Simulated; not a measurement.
All-electron atom: neutral phosphorus in [Ne] 3s2 3p3.

All-electron calculation, scalar-relativistic Kohn-Sham, r2SCAN, spin-polarised, spherical densities, finite nucleus; open shells are filled with parallel spins first; meta-GGA in the generalised Kohn-Sham scheme; Fermi nuclear charge, rms radius 3.1889 fm. Program: a radial shooting solver on a logarithmic mesh with Libxc functionals.

Energy parts (Ry):
part                       energy
total                  -684.21825
kinetic                 686.41125
electron-nucleus      -1631.89958
Hartree                 307.73835
exchange-correlation    -46.46826

Orbitals (lengths in bohr, moments of r in powers of bohr):
| orbital | occ. | eigenvalue (Ry) | <r^4> | <1/r> |
|---|---|---|---|---|
| 1s up | 1 | -154.0611 | 0.0005422 | 14.65 |
| 1s down | 1 | -154.0300 | 0.0005417 | 14.65 |
| 2s up | 1 | -13.08101 | 0.1871 | 2.836 |
| 2s down | 1 | -13.06180 | 0.1860 | 2.832 |
| 2p up | 3 | -9.30433 | 0.1912 | 2.713 |
| 2p down | 3 | -9.26735 | 0.1888 | 2.710 |
| 3s up | 1 | -1.15268 | 29.96 | 0.7114 |
| 3s down | 1 | -0.88399 | 32.44 | 0.7100 |
| 3p up | 3 | -0.49130 | 74.15 | 0.5811 |
| 3p down | 0 | -0.23855 | 86.50 | 0.5691 |

The highest occupied level is 3p up at -6.684 eV. The spin density at the nucleus is -0.0304 e/bohr^3 (1s -0.2869, 2s 0.3140, 3s -0.0575). For comparison, the ionisation energy in NIST's Atomic Spectra Database is 10.487 eV (measured). In exact Kohn-Sham theory the highest level is minus the ionisation energy, but local and semilocal functionals leave it too shallow, through self-interaction and a potential that decays too fast; potentials with the right tail come closer. Summed over all electrons, <r^2> = 29.95 bohr^2, which gives a Langevin (diamagnetic) susceptibility term of -23.7 x 10^-6 cm^3/mol. The density falls to 0.001 e/bohr^3 at r = 4.21 bohr. Spin moment in Bohr magnetons: 3. The electron density at the nucleus is 2390 e/bohr^3 (large components only).

The run behind this needed 0.22 s (wall time) on one thread (processor not recorded).
